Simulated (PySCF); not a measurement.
PySCF was given this input:
```python
from pyscf import gto, scf

mol = gto.M(
    atom='''
C    -1.88395612   -2.27603110   -0.19044238
B    -0.87190410   -1.05674841   -0.09615793
O     0.47004841   -1.27270533    0.04483004
B     1.35009723   -0.23070259    0.14235499
C     2.90538755   -0.50419483    0.30298053
O     0.86423434    1.04578587    0.09599612
B    -0.47285194    1.29171753   -0.04663207
C    -1.02286120    2.77925774   -0.11210905
O    -1.32942531    0.23068972   -0.14120135
H    -1.38725937   -3.18978592   -0.50066549
H    -2.69630027   -2.06716824   -0.88002264
H    -2.33445810   -2.46363513    0.78177321
H     3.29289147   -1.03354151   -0.56390256
H     3.10060956   -1.13590232    1.16551924
H     3.46912033    0.41574807    0.41763267
H    -1.89407176    2.90521266    0.52450806
H    -0.26974731    3.50276142    0.18249627
H    -1.33777140    3.02062529   -1.12473696
''',
    basis='6-31g',
    verbose=4,
)

mf = scf.RHF(mol)
mf.kernel()
```

Problem. Give the number of basis functions at the level HF/6-31G (PySCF).

Solution. 99

Problem. Predict the Mulliken (on the basis functions themselves) charges in atom order from HF/6-31G.

Solution. C1 -0.74, B2 1.02, O3 -0.79, B4 1.02, C5 -0.75, O6 -0.79, B7 1.02, C8 -0.75, O9 -0.79, H10 0.17, H11 0.17, H12 0.17, H13 0.17, H14 0.17, H15 0.17, H16 0.17, H17 0.17, H18 0.17

Problem. Estimate the nuclear repulsion energy that HF/6-31G returns for this input.

Solution. 415.2195 Eh

Problem. Estimate the HOMO energy that HF/6-31G returns for this input.

Solution. -12.73 eV
